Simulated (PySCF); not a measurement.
C₂H₄ClFOSi, SMILES O=C(C)[Si@@H](F)Cl. Atoms are numbered in the order given.

```xyz
10

C     -2.1815    -0.5734    -0.3609
C     -1.0333    -0.7143     0.6062
O     -1.1641    -1.0646     1.7613
Si     0.7481    -0.2716     0.0266
F      0.9989    -0.8852    -1.4580
Cl     0.8656     1.7873    -0.1129
H     -2.2296     0.4706    -0.7154
H     -3.1277    -0.8547     0.1228
H     -1.9986    -1.2003    -1.2499
H      1.7790    -0.7865     0.9490
```
Charge 0, spin multiplicity 1.

Coordinates come from a B3LYP-D3(BJ)/def2-SVP optimisation. The structure was generated by enumeration; whether it is a known compound was not checked. One conformer was computed; it need not be the lowest.

Two levels are set side by side: PBE/pcSseg-1 (PySCF) and KT2/pcSseg-1 (PySCF). GIAO shifts against CFCl3 (¹⁹F), H2O (¹⁷O), HCl (³⁵Cl), TMS (²⁹Si), TMS (¹H), TMS (¹³C) at the same level; non-relativistic, no solvent, atoms listed together averaged. Without spin–orbit terms, shifts of atoms bonded to Cl or Br come out too high at both levels. Differences are taken from unrounded values.

```json
[
 {"quantity": "δ(¹³C) of C1 (ppm)", "PBE": "38.7"},
 {"quantity": "δ(¹³C) of C2 (ppm)", "PBE": "234.6"},
 {"quantity": "δ(¹⁷O) of O3 (ppm)", "PBE": "815.5"},
 {"quantity": "δ(²⁹Si) of Si4 (ppm)", "PBE": "-23.1"},
 {"quantity": "δ(¹⁹F) of F5 (ppm)", "PBE": "-178.8"},
 {"quantity": "δ(³⁵Cl) of Cl6 (ppm)", "PBE": "82.1"},
 {"quantity": "δ(¹H) of H10 (ppm)", "PBE": "5.44"}
]
```

Problem. These are the PBE values. What does KT2 give? (The exact figures need the calculation; the answer reports its results.)

Solution. 
```csv
quantity,KT2,PBE minus KT2
δ(¹³C) of C1 (ppm),36.8,2.0
δ(¹³C) of C2 (ppm),217.9,16.7
δ(¹⁷O) of O3 (ppm),751.0,64.6
δ(²⁹Si) of Si4 (ppm),-19.9,-3.3
δ(¹⁹F) of F5 (ppm),-185.5,6.7
δ(³⁵Cl) of Cl6 (ppm),81.7,0.3
δ(¹H) of H10 (ppm),5.44,0.00
```

Rough cost on one machine, each run with all the roots and properties that it gave: KT2 against PBE within a factor of 2.
